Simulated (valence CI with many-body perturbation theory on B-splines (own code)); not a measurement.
**Level structure of Db LXXXIII**

Level of theory: configuration interaction combined with many-body perturbation theory (CI+MBPT): five valence electrons over a frozen Dirac-Fock core [Ar], radial functions for each j: 7 s, 7 p, 8 d, 6 f, 4 g, 1 h, with the one-electron correlation potential Σ1, the two-electron term Σ2, the three-electron term Σ3, Breit, model QED; selected CI, second order for the rest (own B-spline code, finite nucleus).

No measured spectrum was set against this ion. As an estimate, large intervals hold to a few tenths of a per cent, small ones and those within an open d or f shell to about a per cent. The list stops below the first excitations out of the core. Only levels of the ground parity were solved; by the run's estimate the other parity begins above the list, which can be wrong where configurations are misplaced.

Levels 1 to 9 of 9, with energies above the lowest level, (3d3/2^4 3d5/2) J=5/2. "Leading %" is the weight of the configuration and term that name the level; weights of strongly mixed levels are sums over their largest components and can fall short. In the jj column 3d3/2^4 stands for four electrons in 3d with j = 3/2. Lifetimes count E1, E2, E3, M1 and M2 decay at the calculated energies, and are blank where another channel may lead or the interval is too uncertain; long ones can be off by a factor of two.

```
No.  Configuration  Term     J  E (Ry)  Leading %  Lifetime  Second component               Leading jj
  1            3d⁵    ²D   5/2   0.000         29                 21 % 3d⁵ ²F    3d3/2^4 3d5/2 (100 %)
  2            3d⁵    ⁶S   5/2  25.694         27   1.64 ns       26 % 3d⁵ ⁴P  3d3/2^3 3d5/2^2 (100 %)
  3            3d⁵    ²H  11/2  26.736         48                 26 % 3d⁵ ⁴G  3d3/2^3 3d5/2^2 (100 %)
  4            3d⁵    ⁴G   7/2  26.816         28   4.03 ns       28 % 3d⁵ ²F  3d3/2^3 3d5/2^2 (100 %)
  5            3d⁵    ⁴D   3/2  27.206         36   1.94 ns       25 % 3d⁵ ⁴P  3d3/2^3 3d5/2^2 (100 %)
  6            3d⁵    ²G   9/2  27.589         39   5.88 μs       23 % 3d⁵ ⁴F  3d3/2^3 3d5/2^2 (100 %)
  7            3d⁵    ²D   5/2  28.178         44    270 ns       22 % 3d⁵ ²F  3d3/2^3 3d5/2^2 (100 %)
  8            3d⁵    ²F   7/2  28.616         38   60.6 ns       38 % 3d⁵ ²G  3d3/2^3 3d5/2^2 (100 %)
  9            3d⁵    ²S   1/2  28.975         38   1.65 μs       29 % 3d⁵ ⁴P   3d3/2^3 3d5/2^2 (99 %)
```

The ionisation energy to 3d⁴ ³P0 of the next ion comes out as 11443 eV (NIST: 11440 ± 170 eV (theoretical)). All 9 levels together are meant to be complete up to 29.736 Ry.

Cost: the calculation behind this needed 63 s of wall time on one thread of Arm Neoverse V2. The host was shared with other jobs, which can slow a run.
